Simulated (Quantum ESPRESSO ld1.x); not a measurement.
Md V, 97 electrons, occupied as [Rn] 5f11.

Calculated with ld1.x of Quantum ESPRESSO 7.5: Dirac Kohn-Sham, Engel-Vosko exchange with Perdew-Wang LDA correlation, spin-unpolarised, spherical densities, point nucleus; open shells fill j = l - 1/2 first.

Energy parts (eV):
total: -975792
kinetic: 1276107
electron-nucleus: -2590308
Hartree: 354082
exchange-correlation: -15673

Orbitals (lengths in bohr, moments of r in powers of bohr; r(max) is where P^2 peaks):
| orbital | occ. | eigenvalue (eV) | <r> | <1/r> | r(max) | small-component weight |
|---|---|---|---|---|---|---|
| 1s1/2 | 2 | -146299.669 | 0.01176 | 148.2 | 0.0067 | 1.60e-01 |
| 2s1/2 | 2 | -28382.114 | 0.04852 | 38.29 | 0.042 | 3.84e-02 |
| 2p1/2 | 2 | -27416.911 | 0.03876 | 38.05 | 0.030 | 3.85e-02 |
| 2p3/2 | 4 | -21250.524 | 0.05032 | 25.41 | 0.039 | 3.11e-02 |
| 3s1/2 | 2 | -7404.274 | 0.1271 | 13.71 | 0.118 | 1.34e-02 |
| 3p1/2 | 2 | -6971.947 | 0.1188 | 13.57 | 0.109 | 1.33e-02 |
| 3p3/2 | 4 | -5516.180 | 0.1395 | 10.20 | 0.129 | 1.11e-02 |
| 3d3/2 | 4 | -4870.758 | 0.1196 | 10.11 | 0.099 | 1.10e-02 |
| 3d5/2 | 6 | -4593.936 | 0.1255 | 9.508 | 0.104 | 1.05e-02 |
| 4s1/2 | 2 | -2019.214 | 0.2740 | 5.870 | 0.263 | 5.02e-03 |
| 4p1/2 | 2 | -1820.414 | 0.2712 | 5.741 | 0.259 | 4.91e-03 |
| 4p3/2 | 4 | -1423.401 | 0.3102 | 4.595 | 0.297 | 4.07e-03 |
| 4d3/2 | 4 | -1119.733 | 0.3036 | 4.422 | 0.283 | 3.85e-03 |
| 4d5/2 | 6 | -1049.805 | 0.3147 | 4.210 | 0.292 | 3.66e-03 |
| 4f5/2 | 6 | -649.762 | 0.2970 | 3.974 | 0.245 | 3.31e-03 |
| 4f7/2 | 8 | -630.214 | 0.3023 | 3.895 | 0.249 | 3.24e-03 |
| 5s1/2 | 2 | -502.086 | 0.5560 | 2.663 | 0.532 | 1.75e-03 |
| 5p1/2 | 2 | -420.120 | 0.5726 | 2.544 | 0.545 | 1.64e-03 |
| 5p3/2 | 4 | -316.710 | 0.6539 | 2.106 | 0.619 | 1.32e-03 |
| 5d3/2 | 4 | -199.054 | 0.7117 | 1.890 | 0.655 | 1.11e-03 |
| 5d5/2 | 6 | -183.755 | 0.7389 | 1.805 | 0.676 | 1.04e-03 |
| 5f5/2 | 6 | -53.556 | 0.9875 | 1.333 | 0.787 | 6.03e-04 |
| 5f7/2 | 5 | -51.172 | 1.014 | 1.298 | 0.800 | 5.76e-04 |
| 6s1/2 | 2 | -107.289 | 1.201 | 1.129 | 1.11 | 4.46e-04 |
| 6p1/2 | 2 | -81.951 | 1.319 | 1.014 | 1.19 | 3.67e-04 |
| 6p3/2 | 4 | -64.165 | 1.552 | 0.8332 | 1.39 | 2.65e-04 |

The highest occupied level is 5f7/2 at -51.172 eV. For comparison, the ionisation energy in NIST's Atomic Spectra Database is 54 eV (theoretical). In exact Kohn-Sham theory the highest level is minus the ionisation energy, but local and semilocal functionals leave it too shallow, through self-interaction and a potential that decays too fast; potentials with the right tail come closer. The density falls to 0.001 e/bohr^3 at r = 3.17 bohr. Summed over all electrons, <r^2> = 44.09 bohr^2, which gives a Langevin (diamagnetic) susceptibility term of -34.9 x 10^-6 cm^3/mol.

Beside tabulated values, note that spin-unpolarised runs miss the spin-polarisation part of the exchange energy of open shells.

Time and hardware: the calculation behind this took 1.3 s of wall time on one thread (processor not recorded).
